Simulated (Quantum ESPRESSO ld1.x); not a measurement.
Neutral uranium, configuration [Rn] 5f3 6d1 7s1.75 7p0.25 (fractional occupations, a model configuration).

Calculated with ld1.x of Quantum ESPRESSO 7.5: Dirac Kohn-Sham, RPBE, spin-unpolarised, spherical densities, point nucleus; open shells fill j = l - 1/2 first.

Energy parts (hartree):
part                     energy
total                 -28083.64
kinetic                34469.71
electron-nucleus      -72547.98
Hartree                10474.05
exchange-correlation    -479.42

Orbitals (lengths in bohr, moments of r in powers of bohr; r(max) is where P^2 peaks; r(90%) holds 90 % of the orbital's charge):
orbital,occ.,eigenvalue (hartree),<r^2>,r(90%),r(max),small-component weight
1s1/2,2,-4256.98,0.0002613,0.0253,0.0081,1.28e-01
2s1/2,2,-794.981,0.003852,0.0894,0.049,3.01e-02
2p1/2,2,-766.293,0.002656,0.0775,0.035,3.02e-02
2p3/2,4,-625.558,0.003822,0.0910,0.044,2.55e-02
3s1/2,2,-200.651,0.02492,0.217,0.137,1.03e-02
3p1/2,2,-187.673,0.02240,0.209,0.127,1.03e-02
3p3/2,4,-155.244,0.02853,0.235,0.144,8.89e-03
3d3/2,4,-134.811,0.02141,0.210,0.112,8.79e-03
3d5/2,6,-128.236,0.02304,0.217,0.116,8.44e-03
4s1/2,2,-51.1159,0.1156,0.458,0.305,3.74e-03
4p1/2,2,-45.2794,0.1155,0.462,0.301,3.64e-03
4p3/2,4,-36.8261,0.1430,0.513,0.336,3.11e-03
4d3/2,4,-27.5657,0.1425,0.521,0.323,2.90e-03
4d5/2,6,-26.0120,0.1513,0.536,0.334,2.77e-03
4f5/2,6,-13.8459,0.1453,0.546,0.284,2.43e-03
4f7/2,8,-13.4412,0.1496,0.554,0.289,2.38e-03
5s1/2,2,-11.3372,0.4986,0.943,0.633,1.20e-03
5p1/2,2,-9.07801,0.5427,0.990,0.653,1.10e-03
5p3/2,4,-7.08326,0.6727,1.10,0.725,9.22e-04
5d3/2,4,-3.78735,0.8569,1.26,0.785,7.30e-04
5d5/2,6,-3.49183,0.9134,1.31,0.811,6.91e-04
5f5/2,3,-0.13263,2.802,2.44,1.06,2.92e-04
5f7/2,0,-0.10246,3.065,2.56,1.07,2.76e-04
6s1/2,2,-1.74688,2.434,2.10,1.35,2.90e-04
6p1/2,2,-1.09777,3.074,2.38,1.48,2.30e-04
6p3/2,4,-0.77385,4.045,2.74,1.68,1.76e-04
6d3/2,1,-0.09826,12.11,5.03,2.33,6.33e-05
6d5/2,0,-0.08029,14.09,5.45,2.46,5.48e-05
7s1/2,1.75,-0.15680,18.93,5.99,3.51,3.57e-05
7p1/2,0.25,-0.06091,35.37,8.41,4.46,1.81e-05
7p3/2,0,-0.04131,49.66,9.93,5.23,1.25e-05

The highest occupied level is 7p1/2 at -1.657 eV. The configuration is held as typed, so some empty levels lie below it. Summed over all electrons, <r^2> = 108.4 bohr^2, which gives a Langevin (diamagnetic) susceptibility term of -85.9 x 10^-6 cm^3/mol.

The calculation behind this took 2 s on one thread (processor not recorded).
